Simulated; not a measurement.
The numbers below are computed, except where a source is named.
The polonium ion Po2+, configuration [Xe] 4f14 5d8 6s2 6p2 7s2 (not the ground configuration).

Level of theory: scalar-relativistic Kohn-Sham, BLYP, spin-polarised, spherical densities, point nucleus; open shells are filled with parallel spins first (spin-orbit coupling, left out, can overturn this in heavy ions) (a radial shooting solver on a logarithmic mesh with Libxc functionals).

Energy parts (hartree):
part                       energy
total                 -22189.4414
kinetic                25274.7798
electron-nucleus      -55431.7829
Hartree                 8369.8379
exchange-correlation    -402.2762

Orbitals (lengths in bohr, moments of r in powers of bohr):
| orbital | occ. | eigenvalue (hartree) | <r^2> |
|---|---|---|---|
| 1s up | 1 | -3430.177 | 0.0003351 |
| 1s down | 1 | -3430.174 | 0.0003351 |
| 2s up | 1 | -620.3243 | 0.005069 |
| 2s down | 1 | -620.3136 | 0.005069 |
| 2p up | 3 | -529.2043 | 0.004358 |
| 2p down | 3 | -529.1946 | 0.004358 |
| 3s up | 1 | -151.6724 | 0.03256 |
| 3s down | 1 | -151.6670 | 0.03255 |
| 3p up | 3 | -125.7430 | 0.03395 |
| 3p down | 3 | -125.7370 | 0.03395 |
| 3d up | 5 | -100.1511 | 0.02814 |
| 3d down | 5 | -100.1424 | 0.02814 |
| 4s up | 1 | -36.40082 | 0.1544 |
| 4s down | 1 | -36.38891 | 0.1544 |
| 4p up | 3 | -27.90848 | 0.1775 |
| 4p down | 3 | -27.89707 | 0.1775 |
| 4d up | 5 | -18.34304 | 0.1978 |
| 4d down | 5 | -18.32989 | 0.1977 |
| 4f up | 7 | -7.84062 | 0.2185 |
| 4f down | 7 | -7.82497 | 0.2178 |
| 5s up | 1 | -7.76828 | 0.7241 |
| 5s down | 1 | -7.70936 | 0.7220 |
| 5p up | 3 | -5.32259 | 0.9309 |
| 5p down | 3 | -5.25570 | 0.9286 |
| 5d up | 5 | -2.56469 | 1.439 |
| 5d down | 3 | -2.49173 | 1.436 |
| 6s up | 1 | -1.68525 | 3.718 |
| 6s down | 1 | -1.61413 | 3.757 |
| 6p up | 2 | -1.11358 | 5.415 |
| 6p down | 0 | -1.05041 | 5.616 |
| 7s up | 1 | -0.52442 | 17.53 |
| 7s down | 1 | -0.51496 | 18.15 |

The highest occupied level is 7s down at -14.013 eV. The configuration is held as typed, so some empty levels lie below it. Spin moment in Bohr magnetons: 4. Summed over all electrons, <r^2> = 79.51 bohr^2, which gives a Langevin (diamagnetic) susceptibility term of -63 x 10^-6 cm^3/mol. The density falls to 0.001 e/bohr^3 at r = 5.24 bohr.

The calculation behind this needed 0.38 s (wall time) on one thread (processor not recorded).
